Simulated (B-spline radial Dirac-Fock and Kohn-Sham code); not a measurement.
**Compton profile of Ra¹⁷⁺**

System: the Ra¹⁷⁺ ion, configuration [Xe] 4f14 5d3.

These are calculated numbers from a B-spline atomic structure program; the model is the impulse approximation on configuration-average Dirac-Fock orbitals. pz is in atomic units of momentum; subshell profiles are per electron, for a selection of subshells; open shells are spread over both j values by their weights.

| pz | J total | J 2s1/2 | J 3p1/2 | J 4p3/2 | J 5d5/2 |
| --- | --- | --- | --- | --- | --- |
| 0 | 4.820 | 0.0285 | 0.0363 | 0.0851 | 0.142 |
| 0.29 | 4.804 | 0.0284 | 0.0363 | 0.0851 | 0.142 |
| 0.42 | 4.786 | 0.0284 | 0.0363 | 0.0851 | 0.142 |
| 0.6 | 4.750 | 0.0284 | 0.0363 | 0.0850 | 0.142 |
| 0.86 | 4.674 | 0.0284 | 0.0363 | 0.0850 | 0.142 |
| 1.2 | 4.530 | 0.0283 | 0.0363 | 0.0846 | 0.141 |
| 1.8 | 4.158 | 0.0281 | 0.0363 | 0.0830 | 0.132 |
| 2.5 | 3.622 | 0.0279 | 0.0362 | 0.0785 | 0.105 |
| 3.6 | 2.905 | 0.0272 | 0.0359 | 0.0649 | 0.0465 |
| 5.1 | 2.324 | 0.0261 | 0.0347 | 0.0396 | 0.0103 |
| 7.4 | 1.599 | 0.0237 | 0.0308 | 0.0126 | 0.00711 |
| 11 | 0.8610 | 0.0190 | 0.0209 | 0.00605 | 0.00215 |
| 15 | 0.5013 | 0.0137 | 0.0103 | 0.00447 | 0.000534 |
| 22 | 0.2316 | 0.00632 | 0.00224 | 0.000805 | 0.000424 |
| 31 | 0.1042 | 0.00192 | 0.00133 | 0.000399 | 0.000150 |
| 44 | 0.04167 | 0.000713 | 0.00100 | 0.000252 | 2.34e-05 |
| 63 | 0.01536 | 0.000653 | 0.000363 | 6.50e-05 | 1.98e-06 |
| 90 | 0.005527 | 0.000387 | 8.28e-05 | 9.91e-06 | < 1e-6 |

J(0) = 4.820. The 5p3/2 subshell gives the largest part, 14 %.

Mean momentum ⟨p⟩ by subshell (a.u.): 1s1/2 102, 2s1/2 36.5, 2p1/2 47.5, 2p3/2 39.2, 3s1/2 18.2, 3p1/2 21.7, 3p3/2 19.2, 3d3/2 23.1, 3d5/2 22.3, 4s1/2 9.67, 4p1/2 10.9, 4p3/2 9.87, 4d3/2 11.0, 4d5/2 10.7, 4f5/2 11.6, 4f7/2 11.5, 5s1/2 4.94, 5p1/2 5.35, 5p3/2 4.95, 5d3/2 5.21, 5d5/2 5.09.
